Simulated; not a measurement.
All-electron atom: the technetium ion Tc2+ in [Ar] 3d10 4s1 4p6 4d5 5p1 (not the ground configuration). Calculated with a radial shooting solver on a logarithmic mesh with Libxc functionals: Dirac Kohn-Sham, PBEsol, spin-unpolarised, spherical densities, finite nucleus; open shells fill j = l - 1/2 first; Fermi nuclear charge, rms radius 4.4112 fm.

Unscreened Slater integrals over Kohn-Sham orbitals (cm^-1). Large and small components are both included. Empty in this configuration: 5s1/2.

\begin{tabular}{lr}
integral & value \\ \hline
F0(5p1/2,5p1/2) & 62399 \\
F0(5p1/2,4d5/2) & 76445 \\
G3(5p1/2,4d5/2) & 9188.6 \\
F0(5p1/2,4d3/2) & 76539 \\
G1(5p1/2,4d3/2) & 10702 \\
F0(5p1/2,4p3/2) & 78981 \\
G2(5p1/2,4p3/2) & 4964.1 \\
F0(5p1/2,5s1/2) & 66952 \\
G1(5p1/2,5s1/2) & 44419 \\
F0(4d5/2,4d5/2) & 130810 \\
F2(4d5/2,4d5/2) & 65786 \\
F4(4d5/2,4d5/2) & 43111 \\
F0(4d5/2,4d3/2) & 131370 \\
F2(4d5/2,4d3/2) & 66061 \\
G2(4d5/2,4d3/2) & 66037 \\
G4(4d5/2,4d3/2) & 43279 \\
F0(4d5/2,4p3/2) & 146790 \\
F2(4d5/2,4p3/2) & 72391 \\
G1(4d5/2,4p3/2) & 90592 \\
G3(4d5/2,4p3/2) & 55410 \\
F0(4d5/2,5s1/2) & 87211 \\
G2(4d5/2,5s1/2) & 16505 \\
F0(4d3/2,4d3/2) & 131930 \\
F2(4d3/2,4d3/2) & 66347 \\
F0(4d3/2,4p3/2) & 147590 \\
F2(4d3/2,4p3/2) & 72996 \\
G1(4d3/2,4p3/2) & 91563 \\
G3(4d3/2,4p3/2) & 56019 \\
F0(4d3/2,5s1/2) & 87348 \\
G2(4d3/2,5s1/2) & 16171 \\
F0(4p3/2,4p3/2) & 170390 \\
F2(4p3/2,4p3/2) & 89626 \\
F0(4p3/2,5s1/2) & 90879 \\
G1(4p3/2,5s1/2) & 7009.0 \\
F0(5s1/2,5s1/2) & 73105 \\
\end{tabular}

The calculation behind this took 0.19 s of wall time on one thread of Arm Neoverse N1. The host was shared with other jobs, which can slow a run.
